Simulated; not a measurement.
Reactions of C4H9CuO, SMILES `CC(C)(C)[O][Cu]`.

Program: an electronic-structure code. Geometries: PBE0-D4/def2-TZVP. ΔE: electronic, gas phase. CBS: MP2 limit from def2 TZ/QZ plus the TZ coupled-cluster correction, frozen cores. This one scheme is used for every species, atoms too. Functionals use def2-TZVPP. No spin–orbit coupling; open shells (•) take unrestricted orbitals. Spin–orbit coupling would lower the free atoms: a little for C, O. Elements past krypton have def2 core potentials. For Br, Ge, I outer-core shells are correlated without core-valence functions, so the limit isn't a true one: a few kJ/mol of doubt a bond, and 10 to 20 or more in all where bonds break to atoms. Scalar relativity is left out up to krypton. Each species was taken in one conformer, which may not be the lowest.

```
                                                                                       reaction  HF/CBS(def2) (kcal/mol)  PBE0-D4 (kcal/mol)  PBE-D4 (kcal/mol)  B97M-V (kcal/mol)
                                               `CC(C)(C)[O][Cu]` + HI → `[Cu][I]` + `CC(C)(C)O`                    -54.9               -43.6              -36.8              -36.9
                    `CC(C)(C)[O][Cu]` + `[SiH3]N[SiH3]` → `[SiH3][N]([SiH3])[Cu]` + `CC(C)(C)O`                     -5.9                -5.7               -3.3               -3.3
                                             `CC(C)(C)[O][Cu]` + HBr → `[Cu][Br]` + `CC(C)(C)O`                    -50.6               -38.2              -31.6              -32.8
                                `CC(C)(C)[O][Cu]` + `c1ccccc1` → `[Cu][c]1ccccc1` + `CC(C)(C)O`                     11.5                 3.1                1.9                5.3
                                                     `CC(C)(C)[O][Cu]` → 4 C• + Cu• + 9 H• + O•                    989.0              1359.1             1384.6             1357.8
`CC(C)(C)[O][Cu]` + `[F][Ge][N]([SiH3])[SiH3]` → `[SiH3][N]([SiH3])[Cu]` + `CC(C)(C)[O][Ge][F]`                    -11.2                -9.0               -7.1               -8.4
                          `CC(C)(C)[O][Cu]` + `O=Cc1ccccc1` → `[Cu][c]1ccccc1` + `CC(C)(C)OC=O`                      3.8                -4.0               -5.4               -1.8
                        `CC(C)(C)[O][Cu]` + `C[Si](C)(C)O` → `C[Si](C)(C)[O][Cu]` + `CC(C)(C)O`                     -8.7                -4.4               -2.1               -2.8
```

Question: Give the CCSD(T)/CBS values in the same order. (An estimate is asked.)

Answer: the program gave: -43.2, -5.8, -37.9, 5.2, 1356.8, -8.9, -1.6, -5.7 kcal/mol.

Largest T1 diagnostic: 0.029, for `CC(C)(C)[O][Cu]`, so its coupled-cluster energy is less sure.

Wall times of runs on species here (2 to 17 atoms): PBE-D4/def2-TZVPP single point (16 runs), 0.4 to 17 s each on 2 to 8 threads, plus one NVIDIA H100 GPU for 6 of the runs; B97M-V/def2-TZVPP single point (16 runs), 0.9 to 19 s each on 2 to 8 threads, plus one NVIDIA H100 GPU for 6 of the runs; CCSD(T)/def2-TZVPP single point (10 runs), 0.8 s to 17 min each on 2 to 8 threads, plus one NVIDIA H100 GPU for 5 of the runs; PBE0-D4/def2-TZVP vibrational analysis (12 runs), 3.5 s to 3.6 min each on 2 to 8 threads, plus one NVIDIA H100 GPU for 5 of the runs. They ran on various AMD EPYC and Arm Neoverse processors (where recorded). Some hosts and some GPUs were shared, and the program was a development build.
